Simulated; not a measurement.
Results of a calculation; reference values are marked as such.
Th, 90 electrons, occupied as [Rn] 5f1 6d2 7s1 (not the ground configuration).

Level of theory: scalar-relativistic Kohn-Sham, r2SCAN, spin-unpolarised, spherical densities, finite nucleus; meta-GGA in the generalised Kohn-Sham scheme; Fermi nuclear charge, rms radius 5.7848 fm (a radial shooting solver on a logarithmic mesh with Libxc functionals).

Energy parts (eV):
| part | energy |
|---|---|
| total | -719374.34 |
| kinetic | 837652.77 |
| electron-nucleus | -1813730.20 |
| Hartree | 269057.06 |
| exchange-correlation | -12353.96 |

Orbitals (lengths in bohr, moments of r in powers of bohr; r(90%) holds 90 % of the orbital's charge):
| orbital | occ. | eigenvalue (eV) | <r^4> | <r^2> | r(90%) |
|---|---|---|---|---|---|
| 1s | 2 | -110032.1 | 2.204e-07 | 0.0002786 | 0.0261 |
| 2s | 2 | -20436.25 | 0.00003049 | 0.004173 | 0.0924 |
| 2p | 6 | -17109.20 | 0.00002718 | 0.003690 | 0.0897 |
| 3s | 2 | -5132.648 | 0.001075 | 0.02669 | 0.224 |
| 3p | 6 | -4200.111 | 0.001264 | 0.02841 | 0.234 |
| 3d | 10 | -3359.295 | 0.0009765 | 0.02365 | 0.220 |
| 4s | 2 | -1295.223 | 0.02202 | 0.1240 | 0.474 |
| 4p | 6 | -989.1556 | 0.03026 | 0.1439 | 0.514 |
| 4d | 10 | -669.3416 | 0.03857 | 0.1580 | 0.548 |
| 4f | 14 | -327.4893 | 0.04701 | 0.1611 | 0.576 |
| 5s | 2 | -282.4124 | 0.4202 | 0.5468 | 0.988 |
| 5p | 6 | -189.4169 | 0.6902 | 0.6938 | 1.12 |
| 5d | 10 | -87.9672 | 1.495 | 0.9884 | 1.36 |
| 6s | 2 | -43.5770 | 10.78 | 2.733 | 2.23 |
| 6p | 6 | -21.4679 | 26.20 | 4.165 | 2.78 |
| 7s | 1 | -3.6827 | 730.9 | 21.72 | 6.43 |
| 6d | 2 | -1.8456 | 486.8 | 15.41 | 5.74 |
| 5f | 1 | -0.2234 | 132.1 | 5.158 | 3.30 |

The highest occupied level is 5f at -0.223 eV. The density falls to 0.001 e/bohr^3 at r = 5.39 bohr. Summed over all electrons, <r^2> = 108.7 bohr^2, which gives a Langevin (diamagnetic) susceptibility term of -86.1 x 10^-6 cm^3/mol.

Time and hardware: the calculation behind this took 0.16 s of wall time on one thread (processor not recorded).
